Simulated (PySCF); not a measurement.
Isomers of C7H10O, mass 110.073 u with the commonest isotopes. Method used: PBE0/def2-SVPD in PySCF (dipole) on a GFN2-xTB geometry, gas phase. One conformer each, none proved a minimum here; rigid rotors.

Question: Order these by rotational constant A, smallest first.
A. `[CH3:1][C@:2]12[CH2:3][C@H:4]([CH2:5]1)[C@@H:6]2[CH:7]=[O:8]` with C4–C6–C7–O8 66°
B. `[CH3:1][C:2]1=[CH:3][C:4](=[O:5])[CH2:6][CH2:7][CH2:8]1` with C2–C3–C4–O5 179°, C3–C4–C6–C7 33°, C4–C6–C7–C8 -58°, C6–C7–C8–C2 53° (3-methyl-2-cyclohexen-1-one)
C. `[CH2:1]=[CH:2]/[CH:3]=[CH:4]\[CH:5]=[CH:6]\[CH2:7][OH:8]` with C1–C2–C3–C4 179°, C3–C4–C5–C6 179°, C5–C6–C7–O8 -9°, C6–C7–O8–H -56°
D. `[O:1]=[CH:2][C@:3]12[CH2:4][CH2:5][C@H:6]([CH2:7]1)[CH2:8]2` with O1–C2–C3–C4 0°
E. `[CH2:1]=[C:2](/[CH:3]=[CH:4]\[CH3:5])[C:6]([CH3:7])=[O:8]` with C1–C2–C3–C4 137°, C1–C2–C6–C7 140°
F. `[CH2:1]=[CH:2][C@@H:3]1[CH:4]=[CH:5][O:6][C@@H:7]1[CH3:8]` with C1–C2–C3–C4 -128°
G. `[CH3:1][O:2][C:3]1=[CH:4][CH2:5][CH2:6][CH:7]=[CH:8]1` with C1–O2–C3–C4 0°, C3–C4–C5–C6 32°, C4–C5–C6–C7 -44°, C5–C6–C7–C8 31°, O2–C3–C8–C7 166° (2-methoxy-1,3-cyclohexadiene)

Answer: E (2602 MHz), B (3316 MHz), F (3427 MHz), A (3579 MHz), D (4260 MHz), G (4569 MHz), C (5021 MHz).

Question: Order these by rotational constant C, smallest first.
A. `[CH2:1]=[CH:2][C@@H:3]1[CH:4]=[CH:5][O:6][C@@H:7]1[CH3:8]` with C1–C2–C3–C4 -128°
B. `[CH3:1][C:2]1=[CH:3][C:4](=[O:5])[CH2:6][CH2:7][CH2:8]1` with C2–C3–C4–O5 179°, C3–C4–C6–C7 33°, C4–C6–C7–C8 -58°, C6–C7–C8–C2 53° (3-methyl-2-cyclohexen-1-one)
C. `[CH2:1]=[CH:2]/[CH:3]=[CH:4]\[CH:5]=[CH:6]\[CH2:7][OH:8]` with C1–C2–C3–C4 179°, C3–C4–C5–C6 179°, C5–C6–C7–O8 -9°, C6–C7–O8–H -56°
D. `[CH3:1][O:2][C:3]1=[CH:4][CH2:5][CH2:6][CH:7]=[CH:8]1` with C1–O2–C3–C4 0°, C3–C4–C5–C6 32°, C4–C5–C6–C7 -44°, C5–C6–C7–C8 31°, O2–C3–C8–C7 166°
E. `[O:1]=[CH:2][C@:3]12[CH2:4][CH2:5][C@H:6]([CH2:7]1)[CH2:8]2` with O1–C2–C3–C4 0°
F. `[CH3:1][C@:2]12[CH2:3][C@H:4]([CH2:5]1)[C@@H:6]2[CH:7]=[O:8]` with C4–C6–C7–O8 66°
G. `[CH2:1]=[CH:2]/[CH:3]=[CH:4]/[C:5](=[CH2:6])[O:7][CH3:8]` with C1–C2–C3–C4 180°, C3–C4–C5–C6 180°, C4–C5–O7–C8 180°
H. `[CH2:1]=[C:2](/[CH:3]=[CH:4]\[CH3:5])[C:6]([CH3:7])=[O:8]` with C1–C2–C3–C4 137°, C1–C2–C6–C7 140°

Answer: C (684.8 MHz), G (796.7 MHz), D (1169 MHz), B (1216 MHz), A (1305 MHz), H (1360 MHz), F (1429 MHz), E (1535 MHz).

Question: Order these by radius of gyration √(Σ m r²/M), smallest first.
A. `[CH2:1]=[CH:2]/[CH:3]=[CH:4]/[C:5](=[CH2:6])[O:7][CH3:8]` with C1–C2–C3–C4 180°, C3–C4–C5–C6 180°, C4–C5–O7–C8 180°
B. `[CH2:1]=[C:2](/[CH:3]=[CH:4]\[CH3:5])[C:6]([CH3:7])=[O:8]` with C1–C2–C3–C4 137°, C1–C2–C6–C7 140°
C. `[CH2:1]=[CH:2][C@@H:3]1[CH:4]=[CH:5][O:6][C@@H:7]1[CH3:8]` with C1–C2–C3–C4 -128°
D. `[CH3:1][C@:2]12[CH2:3][C@H:4]([CH2:5]1)[C@@H:6]2[CH:7]=[O:8]` with C4–C6–C7–O8 66°
E. `[CH2:1]=[CH:2]/[CH:3]=[CH:4]\[CH:5]=[CH:6]\[CH2:7][OH:8]` with C1–C2–C3–C4 179°, C3–C4–C5–C6 179°, C5–C6–C7–O8 -9°, C6–C7–O8–H -56°
F. `[O:1]=[CH:2][C@:3]12[CH2:4][CH2:5][C@H:6]([CH2:7]1)[CH2:8]2` with O1–C2–C3–C4 0°
G. `[CH3:1][O:2][C:3]1=[CH:4][CH2:5][CH2:6][CH:7]=[CH:8]1` with C1–O2–C3–C4 0°, C3–C4–C5–C6 32°, C4–C5–C6–C7 -44°, C5–C6–C7–C8 31°, O2–C3–C8–C7 166° (2-methoxy-1,3-cyclohexadiene)

Answer: F (1.834 Å), D (1.895 Å), C (1.926 Å), B (1.964 Å), G (2.002 Å), A (2.404 Å), E (2.594 Å).

```json
{"SMILES": "COC1=CCCC=C1", "point group": "C1", "Ia (u·Å²)": "110.62", "Ib (u·Å²)": "339.23", "Ic (u·Å²)": "432.41", "κ": "-0.81", "μa (D)": "0.04", "μb (D)": "1.05", "μc (D)": "0.10"}
{"SMILES": "C=C(/C=C\\C)C(C)=O", "point group": "C1", "Ia (u·Å²)": "194.20", "Ib (u·Å²)": "283.26", "Ic (u·Å²)": "371.70", "κ": "-0.32", "μa (D)": "2.40", "μb (D)": "0.65", "μc (D)": "1.67"}
{"SMILES": "CC1=CC(=O)CCC1", "point group": "C1", "Ia (u·Å²)": "152.41", "Ib (u·Å²)": "283.73", "Ic (u·Å²)": "415.57", "κ": "-0.46", "μa (D)": "3.98", "μb (D)": "2.24", "μc (D)": "0.31"}
{"SMILES": "C[C@]12C[C@H](C1)[C@@H]2C=O", "point group": "C1", "Ia (u·Å²)": "141.19", "Ib (u·Å²)": "295.70", "Ic (u·Å²)": "353.58", "κ": "-0.74", "μa (D)": "3.10", "μb (D)": "0.66", "μc (D)": "0.07"}
{"SMILES": "C=C/C=C\\C=C\\CO", "point group": "–", "Ia (u·Å²)": "100.64", "Ib (u·Å²)": "642.75", "Ic (u·Å²)": "737.99", "κ": "-0.95", "μa (D)": "0.10", "μb (D)": "1.12", "μc (D)": "0.92"}
{"SMILES": "C=C/C=C/C(=C)OC", "point group": "Cs", "Ia (u·Å²)": "99.56", "Ib (u·Å²)": "537.99", "Ic (u·Å²)": "634.34", "κ": "-0.93", "μa (D)": "0.98", "μb (D)": "0.13", "μc (D)": "0.00"}
{"SMILES": "O=C[C@]12CC[C@H](C1)C2", "point group": "Cs", "Ia (u·Å²)": "118.64", "Ib (u·Å²)": "292.16", "Ic (u·Å²)": "329.27", "κ": "-0.86", "μa (D)": "2.83", "μb (D)": "1.42", "μc (D)": "0.00"}
{"SMILES": "C=C[C@@H]1C=CO[C@@H]1C", "point group": "C1", "Ia (u·Å²)": "147.45", "Ib (u·Å²)": "281.66", "Ic (u·Å²)": "387.38", "κ": "-0.54", "μa (D)": "0.86", "μb (D)": "0.04", "μc (D)": "0.20"}
```

Run times: 8 timed runs behind this (TDDFT PBE0/def2-SVPD; inputs of 18 atoms) took 37 s to 1.8 min of wall time each (median 60 s), on one thread of various Arm Neoverse and Intel Xeon processors (where recorded). Some hosts were shared with other jobs.
